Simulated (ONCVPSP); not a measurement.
# Pseudopotential generation for Al (Z = 13): ONCV, PBE, scalar-relativistic.

ONCVPSP 4.0.1 was run on this input:

```
# ATOM AND REFERENCE CONFIGURATION
# atsym  z   nc   nv     iexc    psfile
  Al 13.00    3    2        4      upf
#
#   n    l    f
    1    0    2.00
    2    0    2.00
    2    1    6.00
    3    0    2.00
    3    1    0.50
#
# PSEUDOPOTENTIAL AND OPTIMIZATION
# lmax
    2
#
#   l,   rc,      ep,       ncon, nbas, qcut
    0    2.25    0.00    5    8    2.60
    1    2.50    0.00    4    6    3.50
    2    2.60    0.12    5   10    3.50
#
# LOCAL POTENTIAL
# lloc, lpopt,  rc(5),   dvloc0
    4    3    2.15    6.00
#
# VANDERBILT-KLEINMAN-BYLANDER PROJECTORs
# l, nproj, debl
    0    1    1.30
    1    2    2.20
    2    2    0.70
#
# MODEL CORE CHARGE
# icmod, fcfact, rcfact
    0    0.00    0.00
#
# LOG DERIVATIVE ANALYSIS
# epsh1, epsh2, depsh
   -2.00    5.00    0.02
#
# OUTPUT GRID
# rlmax, drl
    6.00    0.01
#
# TEST CONFIGURATIONS
# ncnf
    4
# nvcnf
#   n    l    f
    2
    3    0    2.00
    3    1    1.00
#
    2
    3    0    2.00
    3    1    0.00
#
    2
    3    0    1.00
    3    1    0.00
#
    2
    3    0    1.00
    3    1    2.00
#
```

Command:

```bash
oncvpsp.x < Al.dat > Al.out
```

Resulting log (shortened: citation, most of the input echo, consistency checks and plot data are left out):

```
ONCVPSP  (Optimized Norm-Conservinng Vanderbilt PSeudopotential)
scalar-relativistic version 4.0.1

test_data: must have ncon+3 <= nbas <= ncon+5, l=   1
 for nproj=2
ERROR: test_data found   1 ERROR; stopping
```

The run stopped because the input breaks a rule of the program on the basis size: nbas must lie between ncon + 3 and ncon + 5.

The run took about 0.01 s on one core of a shared server CPU.
